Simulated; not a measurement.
`CC(=N)CCl` and `CC(=N)C[SiH3]` differ in one atom or group.

PBE0-D4/def2-TZVP geometries, multiplicity 1. Each molecule was computed in one conformer, which needn't be the lowest.

```
                                        property  `CC(=N)CCl`
  size of the dipole moment (PBE/def2-TZVPP) / D         2.25
             LUMO energy (B3LYP/def2-TZVPP) / eV        -0.80
size of the dipole moment (B3LYP/def2-TZVPP) / D         2.31
         HOMO–LUMO gap (ωB97M-V/def2-TZVPP) / eV        11.89
            HOMO–LUMO gap (PBE0/def2-TZVPP) / eV         7.26
           HOMO–LUMO gap (B3LYP/def2-TZVPP) / eV         6.77
```

Problem. Give the same properties after the change, and the shifts. (An estimate is asked.)

Solution. The calculation gave: 
| property | `CC(=N)C[SiH3]` | shift |
| --- | --- | --- |
| size of the dipole moment (PBE/def2-TZVPP) / D | 2.25 | 0.00 |
| LUMO energy (B3LYP/def2-TZVPP) / eV | -0.26 | 0.54 |
| size of the dipole moment (B3LYP/def2-TZVPP) / D | 2.33 | 0.02 |
| HOMO–LUMO gap (ωB97M-V/def2-TZVPP) / eV | 11.87 | -0.02 |
| HOMO–LUMO gap (PBE0/def2-TZVPP) / eV | 7.43 | 0.17 |
| HOMO–LUMO gap (B3LYP/def2-TZVPP) / eV | 6.95 | 0.18 |

With PBE0 the HOMO rises by 0.36 eV and the LUMO rises by 0.53 eV, so the gap widens by about 0.17 eV. PBE moves the HOMO by 0.35 eV and ωB97M-V by 0.33 eV. Dipoles are sizes alone; their direction can turn.

B3LYP here is the variant with VWN-RPA as its local correlation; programs differ in this.

Positive LUMOs are unbound, so they and the gaps depend on the basis.

Wall-clock times of runs on species here (11 to 14 atoms): PBE0-D4/def2-TZVPP single point (2 runs), 3.9 to 5.5 s each; wB97M-V/def2-TZVPP single point (2 runs), 13 to 18 s each; PBE0-D4/def2-TZVP relaxation (2 runs), 29 to 47 s each. They ran on 4 threads of Arm Neoverse V1. The hosts were shared, so the times are rough. The program was a development build.
